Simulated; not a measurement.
Reaction (redistribution): `CCB(C)O` + `N[SiH2]C=O` → `CCBO` + `CN[SiH2]C=O`

Isolated molecules relaxed with PBE0-D4/def2-TZVP; ΔE leaves out vibrations. CBS: MP2 limit from def2 TZ/QZ plus the TZ coupled-cluster correction, frozen cores. DFT in def2-TZVPP. One conformer a species, not always the lowest.

CCSD(T)/CBS gives +0.97 eV.

(1) Another level gave +0.93 eV. Which?
A. r2SCAN-D4/def2-TZVPP
B. ωB97X-V/def2-TZVPP
C. HF/def2-TZVPP
D. ωB97M-V/def2-TZVPP

Largest T1 diagnostic among the species: 0.014.

## Answers

(1) B. ωB97X-V 0.93, ωB97M-V 0.98, r2SCAN-D4 1.02, HF/def2-TZVPP 0.85 eV.

In def2-TZVPP, CCSD(T) changes the Hartree–Fock value by +0.10 eV (the triples alone add +0.01 eV) and MP2 changes it by +0.13 eV.

CCSD(T)/CBS has its own doubt, a few kJ/mol and more with outer-core shells, so smaller differences from it don't rank the levels.

Wall-clock times of runs on species here: PBE0-D4/def2-TZVP vibrational analysis (3 runs), 1.9 to 4 min each. They ran on 2 to 4 threads of Arm Neoverse V1 or Arm Neoverse V2 (where recorded). Some shared hosts; development build.
